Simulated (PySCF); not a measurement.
C₅H₆O₂, SMILES C#C[C@H](C)C(=O)O. Atoms are numbered in the order given.

```xyz
13

C     -0.9905    -2.1665    -1.0995
C     -0.8105    -1.0398    -0.6958
C     -0.5773     0.3366    -0.2476
C     -0.3169     1.2974    -1.4143
C      0.5685     0.3858     0.7698
O      1.5789     1.0257     0.6381
O      0.3036    -0.3620     1.8536
H     -1.1537    -3.1679    -1.4500
H     -1.4768     0.6610     0.3085
H     -0.1752     2.3211    -1.0406
H     -1.1646     1.2817    -2.1133
H      0.5937     1.0037    -1.9544
H      1.0758    -0.2915     2.4410
```
Charge 0, spin multiplicity 1.

The structure is a stationary point at B3LYP-D3(BJ)/def2-SVP. The values are those of a single conformer.

Calculation: PySCF with PBE/def2-TZVP.

ESP charges are fitted to the potential on shells at 1.4 to 2.0 van der Waals radii. Atomic charges (e):

```tsv
atom	ESP fit	Löwdin	IAO	Mulliken	meta-Löwdin
C1	-0.46	-0.09	-0.24	-0.15	-0.22
C2	-0.04	-0.09	-0.03	-0.05	-0.03
C3	0.37	-0.24	-0.17	-0.07	-0.12
C4	-0.62	-0.26	-0.42	-0.33	-0.34
C5	0.51	-0.50	0.51	0.20	0.49
O6	-0.48	0.14	-0.43	-0.25	-0.42
O7	-0.57	0.14	-0.46	-0.31	-0.43
H8	0.31	0.13	0.20	0.16	0.17
H9	0.03	0.19	0.18	0.11	0.15
H10	0.16	0.13	0.16	0.13	0.13
H11	0.16	0.13	0.15	0.13	0.13
H12	0.18	0.14	0.16	0.13	0.13
H13	0.44	0.20	0.37	0.31	0.35
```

Q: Give the Mayer and Wiberg (Löwdin basis) orders of the bonds. (Estimate from the structure and the level; the computed values follow.)

A: 
```json
[
 {"bond": "C1–C2", "Mayer": "2.66", "Wiberg": "2.94"},
 {"bond": "C2–C3", "Mayer": "1.19", "Wiberg": "1.22"},
 {"bond": "C3–C4", "Mayer": "1.01", "Wiberg": "1.20"},
 {"bond": "C3–C5", "Mayer": "0.95", "Wiberg": "1.06"},
 {"bond": "C5–O6", "Mayer": "2.11", "Wiberg": "2.69"},
 {"bond": "C5–O7", "Mayer": "1.28", "Wiberg": "1.80"},
 {"bond": "C1–H8", "Mayer": "1.01", "Wiberg": "0.92"},
 {"bond": "C3–H9", "Mayer": "0.90", "Wiberg": "0.75"},
 {"bond": "C4–H10", "Mayer": "0.95", "Wiberg": "0.89"},
 {"bond": "C4–H11", "Mayer": "0.96", "Wiberg": "0.90"},
 {"bond": "C4–H12", "Mayer": "0.96", "Wiberg": "0.90"},
 {"bond": "O7–H13", "Mayer": "0.86", "Wiberg": "0.96"}
]
```
